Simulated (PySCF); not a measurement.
## CH3F3O3Ti

The system: CH3F3O3Ti, a molecule; neutral, singlet. The structure, one conformer, was relaxed in the gas phase by PBE0-D3(BJ)/def2-SVP. No frequency run checks that it is a minimum.

SMILES: [OH][Ti]([OH])([OH])[C](F)(F)F

Coordinates in Å:
```
O1     -1.560    0.810   -0.897
Ti2     0.046    0.190   -0.583
O3      0.486   -1.252   -1.472
O4      1.304    1.394   -0.427
C5     -0.121   -0.514    1.424
F6      1.037   -1.028    1.876
F7     -1.052   -1.478    1.548
F8     -0.467    0.475    2.268
H9     -2.385    1.203   -1.187
H10     0.790   -1.924   -2.083
H11     1.955    2.096   -0.457
```

Shieldings: GIAO PBE0/pcSseg-1. Shifts are against computed references at the same level: C TMS (σ 184.4 ppm), H TMS (σ 31.27 ppm). Core levels by delta-SCF with SCAN, pcX-2 on the ionised atom and pcseg-1 elsewhere, spin-free X2C; from the vacuum level, for chosen atoms.

(1) Give the NMR and core-level values of the distinct atoms.

(2) By CAM-B3LYP/def2-SVPD (TDDFT singlets, Tamm-Dancoff triplets, ionisation by delta-SCF), where does absorption start, and what does vertical ionisation take?

Results:

(1) 
```csv
atoms,bonded to,σ (ppm),δ (ppm),core level (eV)
O1 O3 O4,1 Ti + 1 H,47.6,-,1s 538.16
Ti2,1 C + 3 O,-101.5,-,-
C5,3 F + 1 Ti,44.3,140.1,1s 295.95
F6,1 C,244.5,-,1s 692.77
F7,1 C,244.8,-,1s 692.78
F8,1 C,244.1,-,1s 692.77
H9,1 O,27.94,3.33,-
H10,1 O,27.83,3.44,-
H11,1 O,27.99,3.28,-
```

Values are those of this one static structure; atoms that internal rotation interchanges would show their mean in an NMR spectrum.

(2) The lowest singlet lies at 4.53 eV (f 0.002), the strongest of the first 6 at 5.84 eV (f 0.003), the lowest triplet at 4.15 eV; vertical ionisation takes 10.43 eV.

Run times: 3 timed runs behind this (inputs of 11 atoms) needed 43 s to 3.5 min of wall time each, on one thread of Arm Neoverse N1. For example: PBE0/pcSseg-1 NMR shielding, 43 s; TDDFT CAM-B3LYP/def2-SVPD, 3.5 min. This isn't a like-for-like benchmark. The hosts were shared with other jobs, which can slow a run.
